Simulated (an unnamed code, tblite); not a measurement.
Forces on mer-FeBr3(NCMe)3 (C₆H₉Br₃FeN₃) at its PBE-D4/def2-SVP geometry. The state is a doublet with charge 0.

The xTB rows come from tblite. Single mean-field runs in def2-TZVP are fitted with def2-universal-jkfit.

GFN2-xTB (tblite), largest force 2.19 eV/Å:

```xyz
22
positions Å, forces eV/Å
Fe    0.432    0.727    0.018   -0.039   -0.065   -0.006
Br    0.361    0.537   -2.399    0.034    0.067    0.278
Br    0.278    0.537    2.429    0.044    0.064   -0.277
Br    1.647    2.769    0.037   -0.047   -0.079    0.000
N    -0.558   -0.938   -0.005   -1.018   -1.712   -0.034
C    -1.154   -1.940   -0.029    0.626    1.046    0.002
C    -1.894   -3.186   -0.071    0.058    0.102    0.008
H    -2.026   -3.518   -1.121    0.132    0.276    0.527
H    -2.894   -3.057    0.389    0.559    0.043   -0.224
H    -1.351   -3.977    0.485   -0.205    0.500   -0.272
N     2.062   -0.166    0.045    1.877   -1.121    0.030
C     3.118   -0.661    0.062   -1.013    0.616   -0.018
C     4.454   -1.226    0.082   -0.102    0.089   -0.002
H     5.205   -0.410    0.068   -0.494   -0.362    0.005
H     4.620   -1.869   -0.806   -0.213    0.362    0.449
H     4.609   -1.830    0.999   -0.206    0.342   -0.467
N    -1.130    1.733   -0.008   -1.881    1.114   -0.028
C    -2.069    2.425   -0.021    1.025   -0.596    0.017
C    -3.205    3.328   -0.036    0.127   -0.047    0.002
H    -2.846    4.378   -0.066   -0.082   -0.607    0.017
H    -3.821    3.195    0.877    0.405   -0.027   -0.462
H    -3.837    3.148   -0.928    0.414   -0.005    0.454
```

PBE-D4/def2-TZVP (unnamed code), largest force 1.15 eV/Å:

```
Fe 0.004 0.007 -0.002
Br 0.000 -0.001 -0.055
Br -0.002 -0.004 0.054
Br 0.010 0.017 0.000
N -0.542 -0.912 -0.021
C 0.433 0.723 0.010
C -0.095 -0.157 0.000
H 0.050 0.112 0.272
H 0.271 -0.012 -0.118
H -0.127 0.227 -0.142
N 1.033 -0.500 0.017
C -0.743 0.359 -0.013
C 0.172 -0.028 0.002
H -0.229 -0.210 0.003
H -0.074 0.168 0.241
H -0.070 0.157 -0.249
N -0.933 0.668 -0.012
C 0.670 -0.481 0.009
C -0.107 0.139 0.000
H -0.074 -0.302 0.009
H 0.174 0.009 -0.248
H 0.180 0.020 0.242
```

r2SCAN-D4/def2-TZVP (unnamed code), largest force 2.49 eV/Å:

```
Fe 0.091 0.153 0.000
Br 0.013 0.023 -0.023
Br 0.013 0.020 0.022
Br -0.008 -0.013 0.000
N -1.154 -1.940 -0.043
C 0.888 1.490 0.029
C -0.166 -0.276 -0.007
H 0.092 0.207 0.496
H 0.503 -0.012 -0.215
H -0.228 0.425 -0.260
N 2.212 -1.142 0.035
C -1.585 0.777 -0.026
C 0.308 -0.078 0.004
H -0.420 -0.372 0.006
H -0.139 0.319 0.432
H -0.133 0.299 -0.446
N -2.060 1.399 -0.030
C 1.440 -1.022 0.021
C -0.216 0.234 -0.001
H -0.126 -0.546 0.016
H 0.332 0.018 -0.444
H 0.341 0.038 0.434
```

Wall-clock times with 22 atoms in the input: PBE-D4/def2-TZVP single point in the unnamed code, 4.2 s on one NVIDIA H100 GPU, with 2 threads; r2SCAN-D4/def2-TZVP single point in the unnamed code, 7.5 s on one NVIDIA H100 GPU, with 2 threads. They ran on 2 threads of AMD EPYC 7R13, plus one NVIDIA H100 GPU. Each time covers all that its run computed. The hosts and some GPUs were shared, so the times are rough. The unnamed code was a development build.
